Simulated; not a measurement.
Values are calculated unless marked as measured or tabulated.
Mc I, 115 electrons, occupied as [Rn] 5f14 6d10 7s2 7p3 (a chosen configuration; the ground configuration is not known). Code: a radial shooting solver on a logarithmic mesh with Libxc functionals. Model: scalar-relativistic Kohn-Sham, PBE, spin-polarised, spherical densities, finite nucleus; open shells are filled with parallel spins first (spin-orbit coupling, left out, can overturn this in heavy ions); Fermi nuclear charge, rms radius 6.1 fm (estimated from 0.836 A^(1/3) + 0.57 fm).

X-ray form factor f0, the Fourier transform of the density (f0(0) = 115):

| sin(theta)/lambda (1/angstrom) | f0 (electrons) |
|---|---|
| 0.05 | 113.341 |
| 0.1 | 109.177 |
| 0.15 | 103.920 |
| 0.2 | 98.431 |
| 0.25 | 93.064 |
| 0.3 | 87.959 |
| 0.4 | 78.760 |
| 0.5 | 70.958 |
| 0.6 | 64.371 |
| 0.8 | 53.922 |
| 1 | 46.088 |
| 1.25 | 38.907 |
| 1.5 | 33.667 |
| 2 | 25.926 |

The run behind this took 0.53 s of wall time on one thread of Arm Neoverse N1. The host was shared with other jobs.
